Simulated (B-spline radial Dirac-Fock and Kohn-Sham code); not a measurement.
Compton profile of Es⁸³⁺

System: Es⁸³⁺, [Ne] 3s2 3p4.

Calculated with a radial atomic solver, using the impulse approximation on relativistic Hartree-Fock (Dirac-Fock) wave functions, averaged over the configuration. pz is in atomic units of momentum; subshell profiles are per electron, for a selection of subshells; open shells are spread over both j values by their weights.

```
 pz   J total  J 1s1/2   J 2s1/2   J 3p3/2
  0    0.3530  0.00658    0.0235    0.0311
0.8    0.3523  0.00658    0.0234    0.0311
  1    0.3518  0.00658    0.0234    0.0311
1.2    0.3513  0.00658    0.0234    0.0311
1.4    0.3507  0.00658    0.0234    0.0311
1.6    0.3500  0.00657    0.0233    0.0311
1.8    0.3491  0.00657    0.0233    0.0311
  2    0.3482  0.00657    0.0233    0.0311
2.5    0.3456  0.00657    0.0231    0.0310
  3    0.3423  0.00657    0.0230    0.0310
  4    0.3342  0.00655    0.0226    0.0308
  5    0.3241  0.00654    0.0222    0.0304
  7    0.2986  0.00651    0.0210    0.0287
 10    0.2528  0.00643    0.0186    0.0238
 15    0.1792  0.00626    0.0141    0.0128
 20    0.1291  0.00603   0.00966   0.00504
 30   0.07877  0.00544   0.00359   0.00171
 40   0.04962  0.00475   0.00121   0.00156
 60   0.02029  0.00338  0.000563  0.000570
100  0.005529  0.00151  0.000388  4.99e-05
```

J(0) = 0.3530. The 3s1/2 subshell gives the largest part, 27 %.

Mean momentum ⟨p⟩ by subshell (a.u.): 1s1/2 129, 2s1/2 46.4, 2p1/2 59.5, 2p3/2 45.7, 3s1/2 24.5, 3p1/2 28.8, 3p3/2 24.8.
